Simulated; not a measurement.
MoO(NMe2)3 (C6H18MoN3O) was relaxed with r2SCAN-D4 (def2-SVP) in these states: charge +1 singlet, charge -1 singlet, neutral doublet. The geometries follow in no particular order.

In the def2 sets Mo takes a core potential; there is no spin–orbit coupling.

A:

```xyz
29

Mo    0.3253   -0.0102    0.7846
O     1.1959   -0.0971    2.2538
N    -0.3157    1.7898    0.3493
C    -0.6053    2.2565   -0.9898
C    -0.6453    2.7608    1.3743
H    -1.6850    2.4714   -1.1243
H    -0.3130    1.5014   -1.7364
H    -0.0546    3.1928   -1.2184
H    -0.3948    2.3728    2.3733
H    -0.0804    3.7035    1.2270
H    -1.7243    3.0179    1.3645
N    -1.1091   -1.3374    0.6425
C    -1.6351   -1.8576   -0.6016
C    -1.8220   -1.8229    1.8079
H    -1.5940   -2.9667   -0.6249
H    -1.0550   -1.4792   -1.4578
H    -2.6950   -1.5672   -0.7509
H    -1.3797   -1.4191    2.7315
H    -2.8929   -1.5346    1.7836
H    -1.7796   -2.9292    1.8696
N     1.5157   -0.4487   -0.7049
C     1.9052   -1.8180   -0.9866
C     2.4980    0.5052   -1.1872
H     2.0099   -1.9809   -2.0784
H     1.1501   -2.5230   -0.6078
H     2.8780   -2.0779   -0.5203
H     2.1821    1.5351   -0.9624
H     3.4941    0.3454   -0.7252
H     2.6264    0.4172   -2.2850
```

B:

Cartesian coordinates in Å:
```
Mo -0.008 0.228 -0.889
O -0.146 1.196 -2.313
N 1.810 -0.461 -0.331
C 2.447 -0.396 0.957
C 2.661 -1.104 -1.295
H 2.729 -1.406 1.346
H 1.771 0.066 1.695
H 3.397 0.198 0.948
H 2.156 -1.175 -2.275
H 3.620 -0.552 -1.465
H 2.958 -2.142 -0.997
N -1.441 -1.140 -0.482
C -2.167 -1.357 0.741
C -1.868 -2.055 -1.505
H -3.270 -1.192 0.631
H -1.804 -0.676 1.527
H -2.057 -2.402 1.123
H -1.288 -1.902 -2.433
H -1.750 -3.129 -1.212
H -2.947 -1.933 -1.776
N -0.348 1.542 0.572
C -1.673 2.069 0.815
C 0.634 2.545 0.921
H -1.833 2.350 1.886
H -2.439 1.328 0.539
H -1.876 2.994 0.221
H 1.651 2.172 0.727
H 0.506 3.485 0.329
H 0.575 2.848 1.996
```

C:

Cartesian coordinates in Å:
```
Mo -0.053 -0.421 -0.629
O -0.420 -1.161 -2.092
N 1.637 0.454 -0.775
C 2.274 1.093 0.371
C 2.429 0.520 -2.002
H 3.199 0.561 0.654
H 1.599 1.122 1.239
H 2.538 2.133 0.113
H 1.920 0.003 -2.826
H 2.590 1.575 -2.285
H 3.416 0.055 -1.837
N -0.300 -1.663 0.798
C 0.071 -1.340 2.170
C -0.821 -3.019 0.630
H -0.789 -1.527 2.837
H 0.351 -0.281 2.271
H 0.914 -1.967 2.508
H -1.056 -3.222 -0.422
H -0.076 -3.753 0.983
H -1.736 -3.142 1.234
N -1.302 0.998 -0.259
C -2.633 0.740 0.286
C -1.212 2.290 -0.937
H -2.914 1.553 0.978
H -2.657 -0.209 0.840
H -3.391 0.696 -0.517
H -0.188 2.485 -1.285
H -1.891 2.332 -1.808
H -1.501 3.096 -0.239
```

Problem. Judge from the bond lengths which geometry belongs to which state (an estimate).

Solution. A is the neutral doublet (Mo1–N12 1.959 Å, Mo1–N3 1.960 Å, Mo1–N21 1.956 Å); B is the charge -1 singlet (Mo1–N12 2.023 Å, Mo1–N3 2.023 Å, Mo1–N21 1.994 Å); C is the charge +1 singlet (Mo1–N12 1.908 Å, Mo1–N3 1.909 Å, Mo1–N21 1.926 Å).

At r2SCAN-D4/def2-SVP the highest occupied level of the relaxed charge -1 singlet lies above zero (up to 1.99 eV). By energy differences its removal costs 0.39 eV (each at its own geometry, to the charge 0 doublet, at PBE0-D4/def2-TZVP), and other spins of that charge weren't run.

Run times: 3 timed runs behind this (r2SCAN-D4/def2-SVP relaxation; inputs of 29 atoms) took 30 s to 1.7 min of wall time each, on one NVIDIA H100 GPU, with 2 threads of AMD EPYC 7R13. Launch command: `dft run in.yaml --threads 2 --pin off --events-out ev --progress --plain --max-ram 32768MiB --backend cuda --devices 0, --max-vram 18GiB`. The hosts and some GPUs were shared with other jobs. The program was a development build.
